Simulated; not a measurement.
`C[CH2][Al]([CH3])[SH]` + BH₃ → `[BH2][Al]([CH3])[CH2]C` + H₂S  (formal exchange of groups at the Al–S bond)

Program: an electronic-structure code. Geometries: PBE0-D4/def2-TZVP. ΔE: electronic, gas phase. CBS: MP2 limit from def2 TZ/QZ plus the TZ coupled-cluster correction, frozen cores. This one scheme is used for every species. Functionals use def2-TZVPP. Each species was taken in one conformer, which may not be the lowest.

`C[CH2][Al]([CH3])[SH]`:

Z-matrix (Å, degrees):
```
C
C 1 1.527
H 1 1.094 2 111.7
H 1 1.094 2 112.2 3 120.1
H 1 1.094 2 111.6 3 -119.7
Al 2 1.960 1 117.4 3 59.9
H 2 1.098 1 110.2 3 -62.9
H 2 1.098 1 110.2 3 -177.4
S 6 2.195 2 119.3 1 0.3
C 6 1.949 2 123.8 1 -179.6
H 9 1.344 6 94.1 2 -0.0
H 10 1.095 6 110.9 2 60.7
H 10 1.095 6 111.0 2 -57.6
H 10 1.092 6 112.5 2 -178.6
```

BH₃:

Z-matrix (Å, degrees):
```
B
H 1 1.193
H 1 1.193 2 120.0
H 1 1.193 2 120.0 3 180.0
```

`[BH2][Al]([CH3])[CH2]C`:

```xyz
15

B     0.296    2.103    0.934
Al    0.248   -0.003    0.641
C     0.768   -1.225    2.089
C    -0.340   -0.764   -1.079
C    -0.788    0.215   -2.163
H     1.255    2.784    0.684
H    -0.635    2.731    1.365
H     0.948   -2.243    1.732
H     1.663   -0.887    2.620
H    -0.032   -1.281    2.837
H     0.483   -1.391   -1.451
H    -1.143   -1.481   -0.858
H     0.010    0.912   -2.432
H    -1.096   -0.291   -3.084
H    -1.637    0.821   -1.833
```

H₂S:

Cartesian coordinates in Å:
```
S 0.443 0.240 0.360
H 0.354 -0.868 -0.391
H -0.797 0.628 0.031
```

```json
{"level": "r2SCAN", "ΔE (eV)": "1.63"}
{"level": "CCSD/def2-TZVPP", "ΔE (eV)": "1.60"}
```

What does CCSD(T)/CBS give? (An estimate is asked.)

The calculation gave: +1.63 eV. The listed levels differ from it by 0.00, -0.03 eV.

Largest T1 diagnostic among the species: 0.010.

The D4 term adds +0.05 eV with B3LYP and +0.03 eV with PBE0; it sums over pairs of atoms, weighted by their polarisabilities, and B3LYP, whose exchange is more repulsive, gets the larger term. From PBE to PBE0 (25 % exact exchange), in def2-TZVPP and without D4, ΔE moves by +0.06 eV.

B3LYP here is the variant with VWN-RPA as its local correlation; programs differ in this.

CCSD(T)/CBS has its own doubt, a few kJ/mol and more with outer-core shells, so smaller differences from it don't rank the levels.

Wall times of runs on species here (3 to 15 atoms): PBE0-D4/def2-TZVPP single point (4 runs), 0.25 to 3.7 s each; PBE0-D4/def2-TZVP vibrational analysis (3 runs), 2.9 s to 2.2 min each; PBE0-D4/def2-TZVP relaxation (4 runs), 0.6 to 60 s each; CCSD(T)/def2-TZVPP single point (4 runs), 0.3 s to 16 min each. They ran on 2 to 4 threads of Arm Neoverse V1 or Intel Xeon 6975P-C (where recorded). Some hosts were shared, so the times are rough. The program was a development build.
